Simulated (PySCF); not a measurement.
**Radial density of Po²⁺ (polonium, charge +2)**

B3LYP, [Xe] 4f14 5d10 6s1 6p2 7s1, high-spin 5P determinant (an excited configuration). Calculation: PySCF 2.14, in aug-cc-pwCVDZ-PP with ECP60MDF (6s5p4d1f, 48 functions); scalar relativity through the core potential. This is the valence pseudo-density: the core potential removes the inner electrons and smooths the orbitals near the nucleus.

```
r (bohr)  4πr²ρ (e/bohr)  4πr²(ρα − ρβ)
 0.00931       1.970e-05         0.0000
  0.0157       5.198e-05         0.0000
  0.0264       0.0001216         0.0000
  0.0443       0.0002146         0.0000
  0.0746       0.0003157         0.0000
   0.125        0.001591         0.0001
   0.211         0.02098         0.0008
   0.355          0.5917         0.0313
   0.597           11.68         0.4366
    1.00           20.98        -0.0135
    1.69           5.481         1.7034
    2.84           1.194         1.1092
    4.78          0.2648         0.2647
    8.04         0.01674         0.0167
    13.5       1.165e-05         0.0000
```

⟨L²⟩ = 3.70 against 2 for a pure P term, so this real determinant mixes terms. Energies and moments cover only the electrons outside the core potential. Spin-orbit coupling is strong in this species (close to jj coupling), so the high-spin LS determinant is a model state, not a physical level. The outer electron is Rydberg-like, and this basis confines it to a smaller radius and binds it less than a complete one would. The s, p, d and f populations moved away from the nominal configuration during the SCF.

Problem. Where is the radial spin density 4πr²(ρα − ρβ) most negative, and why is it negative at all?

Solution. Around r = 1.00 bohr, down to -0.0135 e/bohr: exchange with the open shell polarises the paired shells in an unrestricted calculation.
